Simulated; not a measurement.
Starting geometry of a relaxation: BH3N (intended: SMILES [BH]N), torsions set: H3-B1-N2-H4 = 120 deg.

```xyz
5

B      0.7992    -0.5148     0.0130
N     -0.4828    -0.0244     0.0035
H      1.7290     0.1990    -0.0187
H     -1.1732    -0.2364    -0.7104
H     -0.8720     0.5766     0.7124
```
Charge 0, spin multiplicity 2.

Task: What does the optimisation end at, by Hartree-Fock/def2-TZVP, unrestricted?

Result: After 9 energy evaluations the energy has fallen by 0.79 eV and the intended bonds are there. The end point (Cs): minimum. The set torsions now read 180°.

Final geometry:
```xyz
5

B      0.8044    -0.3575    -0.3013
N     -0.5042    -0.0088    -0.0528
H      1.7424     0.1080     0.2628
H     -1.2734    -0.4099    -0.5357
H     -0.7690     0.6683     0.6268
```

At the end point <S²> = 0.76. Bonds are judged by distance (1.2 times the sum of covalent radii, 1.32 for bridging hydrogen, 1.5 where pieces are held stiffly; atoms across a flat four-ring of two O, N, S or halogen bridges, and doubly bridged s-block atoms, are not joined).
